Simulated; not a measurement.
Problem. Isoelectronic series with 13 electrons, all held in the configuration [Ne] 3s2 3p1, which need not be the ground one along the series. All-electron calculation, scalar-relativistic Kohn-Sham, r2SCAN, spin-polarised, spherical densities, finite nucleus; open shells are filled with parallel spins first (spin-orbit coupling, left out, can overturn this in heavy ions); meta-GGA in the generalised Kohn-Sham scheme; Fermi nuclear charge, rms radius of each element as measured or else 0.836 A^(1/3) + 0.57 fm. Program: a radial shooting solver on a logarithmic mesh with Libxc functionals. Total energies (hartree) and orbital eigenvalues (eV):

ion     E (hartree)      3p up    3s down      3s up
Al       -242.79133    -3.0571    -7.3873    -8.3617
Sc8+     -741.58550  -169.3381  -190.1969  -194.1043
Cu16+   -1525.81597  -535.7494  -575.2916  -581.7318
Rb24+   -2602.85260  -1100.477  -1163.769  -1172.720
Rh32+   -3983.55377  -1866.483  -1962.809  -1974.303
I40+    -5682.57998  -2838.286  -2982.983  -2997.083
Pm48+    -7719.2111  -4021.736  -4238.702  -4255.492
Ir64+   -12913.5615  -7053.817  -7540.364  -7562.848
At72+   -16147.8293  -8921.305  -9646.943  -9672.453
Np80+   -19879.8692  -11038.47  -12116.73  -12145.39
Md88+   -24191.3694  -13419.25  -15017.38  -15049.29
Mt96+   -29198.6910  -16079.77  -18446.94  -18482.12
Ts104+  -35074.0713  -19038.70  -22551.89  -22590.10

Estimate the row of Tm56+.

Solution. E (hartree) -10118.5593; 3p up -5424.033; 3s down -5749.232; 3s up -5768.812.

Cost: 14 timed runs behind this took 0.1 to 2.8 s of wall time each (median 0.1 s), on one thread of Arm Neoverse V2. The hosts were shared, so the times are rough.
